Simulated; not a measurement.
Values are calculated unless marked as measured or tabulated.
Ionisation of the nobelium ion No3+, [Rn] 5f13, to No4+, [Rn] 5f12, under several functionals. Scalar-relativistic Kohn-Sham, spin-polarised, spherical densities, finite nucleus; open shells are filled with parallel spins first (spin-orbit coupling, left out, can overturn this in heavy ions); a radial shooting solver on a logarithmic mesh with Libxc functionals.

functional                                      E(No3+) (hartree)  Exc (hartree)  IE (eV)  -e(HOMO) (eV)  <r> HOMO (bohr)  IE error (eV)
LDA (Slater exchange, VWN5 correlation)               -36522.4982      -553.3789   45.104         36.691            1.008         +3.604
exchange-only LDA                                     -36511.4974      -542.2898   43.225         34.881            1.011         +1.725
r2SCAN                                                -36544.3384      -570.6535   44.762         36.387            1.006         +3.262
RPBE                                                  -36540.8397      -571.5448   44.734         36.325            1.008         +3.234
TASK exchange with Perdew-Wang LDA correlation        -36542.2238      -566.3878   44.598         36.158           0.9999         +3.098
PBE                                                   -36539.8771      -570.5602   44.797         36.391            1.008         +3.297
exchange-only PBE                                     -36533.3981      -564.0025   43.299         34.960            1.011         +1.799
AM05                                                  -36523.5017      -554.4227   44.861         36.442            1.008         +3.361

NIST Atomic Spectra Database: 41.5 eV (semi-empirical). Closest: exchange-only LDA. The Delta-SCF values span 1.88 eV, the total energies 32.84 hartree. The highest occupied level is 5f. Open shells are spherical and high-spin; term and fine-structure splittings are not resolved. Spin-orbit splitting is averaged out at the scalar-relativistic level.

Run times: 16 timed runs behind this took 0.3 to 0.35 s of wall time each (median 0.32 s), on one thread of Arm Neoverse V2. The hosts were shared, so the times are rough.
